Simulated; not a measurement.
The nobelium ion No77+, 25 electrons, occupied as [Ar] 3d7. Calculated with a radial shooting solver on a logarithmic mesh with Libxc functionals: non-relativistic Kohn-Sham, TPSS, spin-polarised, spherical densities, point nucleus; open shells are filled with parallel spins first (spin-orbit coupling, left out, can overturn this in heavy ions); meta-GGA in the generalised Kohn-Sham scheme; relativity is left out, which matters for an element this heavy.

Radial electron density D(r) = 4 pi r^2 rho(r):

r (bohr),D(r) (e/bohr),spin D(r)
0.0005514,2.611,-0.0000704
0.0006843,3.914,-0.000105
0.0008493,5.829,-0.000157
0.001054,8.611,-0.000232
0.001308,12.59,-0.000339
0.001637,18.44,-0.000495
0.002031,26.20,-0.000701
0.002521,36.53,-0.000972
0.003129,49.74,-0.00131
0.003883,65.75,-0.00169
0.004858,84.52,-0.00206
0.006029,103.0,-0.00217
0.007483,119.0,-0.00142
0.009287,129.3,0.00192
0.01153,131.9,0.0129
0.01442,127.4,0.0478
0.0179,122.0,0.145
0.02221,124.4,0.408
0.02757,140.3,1.06
0.03449,165.2,2.63
0.0428,179.3,5.70
0.05312,168.6,10.9
0.06593,141.4,18.1
0.08183,125.5,25.0
0.1024,132.2,27.9
0.1271,131.0,23.5
0.1577,95.13,14.2
0.1957,44.15,5.73
0.2429,11.79,1.39
0.3039,1.484,0.166
0.3771,0.08765,0.00972
0.4681,0.001899,0.000216

D(r) has 3 maxima, at r = 0.0111, 0.0438, 0.115 bohr, and minima at 0.0192, 0.0838 bohr, inside which lie 1.94, 11.65 electrons.

The run behind this took 0.13 s of wall time on one thread (processor not recorded).
